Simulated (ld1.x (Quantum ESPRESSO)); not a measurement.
## Cutoff test, Am (Z = 95), PAW

* Element: americium
* Generator: ld1.x (Quantum ESPRESSO) 7.5
* Type: PAW
* Functional: BLYP
* Relativity: non-relativistic
* Frozen core: [Xe] 4f14 5d10
* Valence charge: 17
* Reference configuration: 5f7 6s2 6p6 6d0 7s1 7p1
* Partial waves: 6s (bound): rcut 2.05, rcutus 2.40 bohr; 7s (bound): rcut 2.05, rcutus 2.40 bohr; 6p (bound): rcut 3.20, rcutus 3.65 bohr; 7p (bound): rcut 3.20, rcutus 3.65 bohr; 6d (bound, empty): rcut 3.80, rcutus 4.60 bohr; 6d channel at 0.6 Ry: rcut 3.80, rcutus 4.60 bohr; 5f (bound): rcut 1.20, rcutus 1.30 bohr; 5f channel at -0.3 Ry: rcut 1.20, rcutus 1.30 bohr
* Local potential: all-electron potential smoothed inside 2.95 bohr (lloc = -2)
* Core correction: Bessel-smoothed model core, default radius (core density twice the valence density)
* Augmentation charge: BG, radius 0.90 bohr

The pseudo-atom Hamiltonian at the reference potential is diagonalised in spherical Bessel functions j_l(qr) that vanish at 20 bohr, with q² up to the cutoff. All-electron valence levels (Ry): 6s -2.6874, 7s -0.2685, 6p -1.6280, 7p -0.1179, 6d -0.2435, 5f -0.7358.

Question: How do the lowest levels (Ry) of each channel move with the cutoff, and are there ghosts?

Answer:

```tsv
cutoff (Ry)	s #1	s #2	p #1	p #2	d #1	f #1	f #2	Σ f·Δε (mRy)
8	-2.6849	-0.2662	-1.6278	-0.1075	-0.2435	0.0666	0.1692	5636.1
12	-2.6872	-0.2681	-1.6279	-0.1173	-0.2435	0.0665	0.1686	5618.3
21	-2.6874	-0.2685	-1.6280	-0.1178	-0.2435	0.0664	0.1671	5615.9
30	-2.6874	-0.2685	-1.6280	-0.1178	-0.2435	0.0659	0.1597	5612.0
45	-2.6874	-0.2685	-1.6280	-0.1178	-0.2435	-0.3900	0.0672	2420.8
55	-2.6874	-0.2685	-1.6280	-0.1178	-0.2435	-0.6165	0.0671	835.5
70	-2.6874	-0.2685	-1.6280	-0.1178	-0.2435	-0.7245	0.0670	79.4
100	-2.6874	-0.2685	-1.6280	-0.1178	-0.2435	-0.7342	0.0670	11.1
120	-2.6874	-0.2685	-1.6280	-0.1178	-0.2435	-0.7354	0.0670	3.1
180	-2.6874	-0.2685	-1.6280	-0.1178	-0.2435	-0.7358	0.0670	0.6
230	-2.6874	-0.2685	-1.6280	-0.1178	-0.2435	-0.7358	0.0670	0.2
400	-2.6874	-0.2685	-1.6280	-0.1178	-0.2435	-0.7358	0.0670	0.0
```

Result: no extra level below or beside the all-electron valence levels (s, p, d, f tested); 10 mRy is reached at 110 Ry and 1 mRy at 180 Ry.

Test run stopped at test 1 of 7 (negative rho).

Cost: the calculation behind this took 2 s of wall time on one thread (processor not recorded).
